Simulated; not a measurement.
Results of a calculation; reference values are marked as such.
Og I, 118 electrons, occupied as [Rn] 5f14 6d10 7s1.5 7p6 7d0.5 (fractional occupations, a model configuration). Code: a radial shooting solver on a logarithmic mesh with Libxc functionals. Model: non-relativistic Kohn-Sham, SCAN, spin-polarised, spherical densities, point nucleus; open shells are filled with parallel spins first (spin-orbit coupling, left out, can overturn this in heavy ions); meta-GGA in the generalised Kohn-Sham scheme; relativity is left out, which matters for an element this heavy.

Local quantities along the radius. ELF = 1/(1 + alpha^2) is the electron localisation function; alpha = (tau - tau_W)/tau_unif compares the Pauli kinetic energy density with that of the uniform gas (summed over spins); r v_xc is r times the local exchange-correlation potential of spin up (hartree bohr, multiplicative part alone); 4 pi r^2 rho is in e/bohr.

r (bohr),ELF,alpha,r v_xc,4 pi r^2 rho
0.0005084,0.999,0.02494,-0.09050,3.445
0.0006111,0.999,0.02577,-0.1022,4.858
0.0007287,0.999,0.02675,-0.1154,6.719
0.0008759,0.999,0.02802,-0.1316,9.376
0.001045,0.999,0.02956,-0.1496,12.81
0.001256,0.999,0.03161,-0.1715,17.61
0.001497,0.999,0.03414,-0.1958,23.66
0.0018,0.999,0.03759,-0.2248,31.83
0.002146,0.998,0.04199,-0.2563,41.72
0.002579,0.998,0.04822,-0.2934,54.44
0.003076,0.997,0.05652,-0.3328,68.90
0.003697,0.995,0.06893,-0.3780,86.07
0.004409,0.993,0.08646,-0.4246,103.7
0.005299,0.987,0.1146,-0.4767,121.9
0.006319,0.976,0.1574,-0.5303,137.4
0.007595,0.949,0.2317,-0.5939,149.1
0.009057,0.890,0.3521,-0.6744,154.6
0.01089,0.759,0.5636,-0.7788,154.0
0.01298,0.568,0.8725,0.1912,149.6
0.0156,0.396,1.236,-0.8540,146.0
0.01861,0.340,1.395,-0.7123,149.8
0.02237,0.404,1.213,-0.5955,165.7
0.02667,0.547,0.9109,-0.9077,190.6
0.03206,0.670,0.7016,-1.101,216.9
0.03823,0.692,0.6665,-1.180,229.8
0.04595,0.602,0.8138,-0.8502,224.3
0.05479,0.455,1.095,-1.028,210.3
0.06586,0.401,1.222,-1.098,206.7
0.07853,0.502,0.9955,-1.116,221.7
0.0944,0.634,0.7600,-1.603,237.3
0.1126,0.618,0.7864,-1.443,225.8
0.1353,0.443,1.121,-1.458,193.1
0.1613,0.385,1.263,-1.444,178.5
0.1939,0.567,0.8745,-1.838,189.8
0.2313,0.702,0.6523,-1.974,184.0
0.278,0.579,0.8536,-0.6872,134.8
0.3315,0.273,1.631,-1.389,88.67
0.3984,0.387,1.258,-1.448,82.80
0.4751,0.689,0.6721,-2.009,91.92
0.5711,0.673,0.6967,-1.942,77.26
0.681,0.428,1.157,-1.970,50.24
0.8186,0.343,1.384,-1.540,34.05
0.9761,0.562,0.8821,-1.973,28.79
1.173,0.687,0.6746,-1.642,22.43
1.399,0.505,0.9895,-1.245,14.14
1.682,0.292,1.558,-1.199,8.134
2.005,0.345,1.377,-1.016,5.670
2.41,0.619,0.7849,-1.070,4.445
2.874,0.777,0.5360,-1.198,3.184
3.455,0.720,0.6237,-1.129,1.776
4.12,0.453,1.099,-1.902,0.7929
4.952,0.090,3.189,-0.5025,0.2714
5.905,0.012,8.906,-0.4439,0.09442
7.098,0.009,10.72,-0.3985,0.04640
8.464,0.014,8.540,-0.4049,0.03617
10.17,0.017,7.720,-0.4198,0.03119
12.13,0.016,7.798,-0.4298,0.02543
14.58,0.013,8.813,-0.4161,0.01759
17.39,0.008,11.50,-0.3710,0.009896
20.9,0.003,18.64,-0.2887,0.003989
24.92,0.001,37.30,-0.1939,0.001182
29.96,0.000,100.3,-0.1057,0.0002231

On this mesh the ELF has minima near r = 0.019, 0.066, 0.16, 0.33, 0.82, 1.7 bohr, which separate the shells, and maxima near 0.038 (0.69), 0.094 (0.63), 0.23 (0.70), 0.48 (0.69), 1.2 (0.69), 2.9 (0.78).

The run behind this took 0.48 s of wall time on one thread (processor not recorded).
